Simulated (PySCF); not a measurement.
Isomers of C3H3IN2, mass 193.934 u with the commonest isotopes. Theory: PySCF 2.14.0, PBE0-D3(BJ)/def2-SVP geometry optimisation, gas phase, def2 core potentials past Kr. One conformer each, none proved a minimum here; rigid rotors.

Question: Order these by rotational constant B, smallest first.
A. `Ic1cn[nH]c1`
B. `Ic1ncc[nH]1`
C. `Ic1c[nH]cn1`

Answer: A (951.6 MHz), C (983.6 MHz), B (1014 MHz).

Question: Order these by radius of gyration √(Σ m r²/M), largest first.
A. `Ic1c[nH]cn1`
B. `c1c(c[nH]n1)I`
C. `Ic1ncc[nH]1`

Answer: B (1.735 Å), A (1.710 Å), C (1.687 Å).

Question: Order these by rotational constant C, smallest first.
A. `Ic1c[nH]cn1`
B. `Ic1cn[nH]c1`
C. `Ic1ncc[nH]1`

Answer: B (865.6 MHz), A (891.5 MHz), C (915.5 MHz).

```csv
SMILES,point group,Ia (u·Å²),Ib (u·Å²),Ic (u·Å²),κ,μa (D),μb (D),μc (D)
Ic1c[nH]cn1,Cs,53.09,513.80,566.89,-0.98,3.85,2.78,0.00
Ic1ncc[nH]1,Cs,53.62,498.40,552.02,-0.98,0.86,3.52,0.00
Ic1cn[nH]c1,Cs,52.74,531.09,583.83,-0.98,0.97,2.27,0.00
```

Timing: 3 timed runs behind this (PBE0-D3(BJ)/def2-SVP geometry optimisation; inputs of 9 atoms) needed 35 to 50 s of wall time each, on one thread of various Arm Neoverse and Intel Xeon processors. The hosts were shared, so the times are rough.
